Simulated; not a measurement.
Calculation: frozen-core SC-NEVPT2@CASSCF(2e,2o)/cc-pVTZ // PBE0-D3(BJ)/def2-TZVP.

Input:
```yaml
crystal:
  periodic: [false, false, false]
  atoms:
    - { symbol: C, position_ang: [-0.964375, -0.175134, 0.191034] }
    - { symbol: C, position_ang: [0.026838, 0.637196, -0.21521] }
    - { symbol: Si, position_ang: [1.783191, 0.152976, -0.296498] }
    - { symbol: H, position_ang: [-0.781614, -1.19781, 0.505327] }
    - { symbol: H, position_ang: [-1.995473, 0.162991, 0.220876] }
    - { symbol: H, position_ang: [-0.223181, 1.651644, -0.517505] }
    - { symbol: H, position_ang: [2.154614, -1.231862, 0.111974] }
basis:
  gaussian: { orbitals: cc-pVTZ }
correlation:
  method: sc_nevpt2
  active_space: { window: { electrons: 2, orbitals: 2 } }
magnetization:
  spin_polarized: false
  initial_magnetization: 2
```

Output:

```
WARN dft: RAYON_NUM_THREADS=2 ignored (pool sized by the plan → 2); use --threads N
Functional definition: HF
857 factors; integrals over basis functions are off by at most 9.3e-4 eV
mean field evaluation 1: about -9980.3808 eV, gradient 3.0e1 eV
mean field evaluation 2: about -9980.3871 eV, gradient 3.0e1 eV
mean field evaluation 4: about -9984.3848 eV, gradient 4.2e0 eV
mean field evaluation 8: about -9984.7517 eV, gradient 3.3e-1 eV
mean field evaluation 16: about -9981.5080 eV, gradient 3.0e0 eV
mean field evaluation 32: about -9981.8163 eV, gradient 9.0e-4 eV
mean field -9984.75291541 eV, -366.9329017326 hartree, gradient 2.5e-6 eV, S^2 2.000000; 4 other end points of the search recorded, 0 dependent functions left out
reference -9984.75291541 eV, -366.9329017326 hartree; 16, 14 occupied and 134, 136 virtual orbitals, 857 factors
state -9984.75291541 eV, -366.9329017326 hartree
state -9984.75291541 eV, -366.9329017326 hartree; corrected -9995.82214432 eV, -367.3396883921 hartree
Total energy: -9995.82214432 eV, -367.3396883921 hartree
```
